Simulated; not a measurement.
Reaction (ligand exchange at the Si–C bond): `C[SiH](Cl)CN` + HBr → `C[SiH](Cl)Br` + CH₃NH₂

Computed with an electronic-structure code on PBE0-D4/def2-TZVP structures; ΔE is electronic, products minus reactants. CBS: MP2 limit from def2 TZ/QZ plus the TZ coupled-cluster correction, frozen cores. For Br outer-core shells are correlated without core-valence functions, which leaves a few kJ/mol of doubt a bond. Scalar relativity is left out up to krypton. Each species was taken in one conformer, which may not be the lowest.

```
       species  CCSD/def2-TZVPP energy (Eh)
`C[SiH](Cl)CN`                   -884.35906
           HBr                  -2573.29970
`C[SiH](Cl)Br`                  -3362.01188
        CH₃NH₂                    -95.68504
```

Work out ΔE.

ΔE = (-3362.01188) + (-95.68504) − (-884.35906) − (-2573.29970) = -0.03816 Eh = -100.2 kJ/mol. CCSD(T)/CBS gives -104.4 kJ/mol.

Largest T1 diagnostic among the species: 0.009.

The D4 term adds +4.0 kJ/mol with B3LYP and +2.6 kJ/mol with PBE0; it sums over pairs of atoms, weighted by their polarisabilities, and B3LYP, whose exchange is more repulsive, gets the larger term. In def2-TZVPP, CCSD(T) changes the Hartree–Fock value by +15.7 kJ/mol (the triples alone add +1.3 kJ/mol) and MP2 changes it by +9.6 kJ/mol.

B3LYP here is the variant with VWN-RPA as its local correlation; programs differ in this.

Wall-clock times of runs on species here (2 to 13 atoms): PBE0-D4/def2-TZVPP single point (4 runs), 0.5 to 3.3 s each; CCSD(T)/def2-TZVPP single point (4 runs), 0.89 s to 3.6 min each. They ran on 2 to 4 threads of various AMD EPYC, Arm Neoverse and Intel Xeon processors (where recorded). Some hosts were shared with other jobs. The program was a development build.
